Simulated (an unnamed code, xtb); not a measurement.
Two structures of BH2ILiSi+

Structure a: a singlet given by its coordinates. Structure b: a singlet given by its coordinates. Both are isolated ions in the gas phase, relaxed with PBE0-D3(BJ)/def2-SVP.

a (Å):

```yaml
atoms:
  - { symbol: B, position_ang: [0.2057, -1.3170, -0.3607] }
  - { symbol: I, position_ang: [2.0352, -0.1563, -0.1475] }
  - { symbol: Li, position_ang: [-1.5083, 2.2004, 1.0150] }
  - { symbol: Si, position_ang: [-0.6182, 0.4354, -0.6304] }
  - { symbol: H, position_ang: [-0.4953, 0.5563, -2.1267] }
  - { symbol: H, position_ang: [0.2043, -2.5080, -0.2580] }
```

Close contacts (Å): B1–I2 2.18, B1–Si4 1.96, I2–Si4 2.76, Li3–Si4 2.57, B1–H6 1.20, Si4–H5 1.51.

b (Å):

```xyz
6

B    -1.9376    1.7814    2.1751
I    -1.9930    4.0657    0.7893
Li   -2.4196    3.1919   -1.8544
Si   -2.2240    1.5697    0.2448
H    -0.8087    1.7554    2.6000
H    -2.8988    1.8846    2.8971
```

Close contacts (Å): B1–I2 2.67, B1–Si4 1.96, I2–Li3 2.82, I2–Si4 2.57, Li3–Si4 2.66, B1–H5 1.21, B1–H6 1.21.

Energies in hartree; the thermal terms are from PBE0-D3(BJ)/def2-SVP harmonic frequencies (ideal gas, rigid rotor, one conformer each, 298.15 K, 1 atm) and include the zero-point energy:

```
                               a           b
E, CCSD(T)/def2-TZVP  −619.435721  −619.439551
   zero-point energy     0.021699     0.022338
        H(298 K) − E     0.028768     0.029755
        G(298 K) − E    −0.009815    −0.009477
```

Q: Work out ΔE, ΔE₀, ΔH and ΔG for a → b in kJ/mol (1 Eh = 2625.50 kJ/mol) and the equilibrium ratio [b]/[a].

A: 1. ΔE = −619.439551 − (−619.435721) = −0.003830 Eh = −10.06 kJ/mol.
2. ΔE₀ = ΔE + ΔZPE = −0.003830 + (+0.000639) Eh = −8.38 kJ/mol.
3. ΔH = ΔE + (+0.000987) Eh = −7.46 kJ/mol.
4. ΔG = ΔE + (+0.000338) Eh = −9.17 kJ/mol, so ΔS = (ΔH − ΔG)/T = +5.7 J/(mol K).
5. kT = 0.9442 mEh, so K = [b]/[a] = exp(−ΔG/kT) = exp(+3.70) ≈ 40.

Structure b is favoured at this temperature. An error of 4 kJ/mol in ΔG would change K by a factor of 5. Mirror images and further conformers aren't counted.

Other levels gave ΔE = −7.8 (PBE0-D3(BJ)/def2-SVP); −11.5 (HF/def2-TZVP); −10.4 (MP2/def2-TZVP) kJ/mol. The correlated steps freeze 10 core orbitals; the filled d shell of I is correlated; the last core shell of Li is correlated, in a basis made for valence electrons. Atoms past krypton carry core potentials in the def2 sets, without spin–orbit terms. Programs: unnamed code.

The unnamed code was a development build.
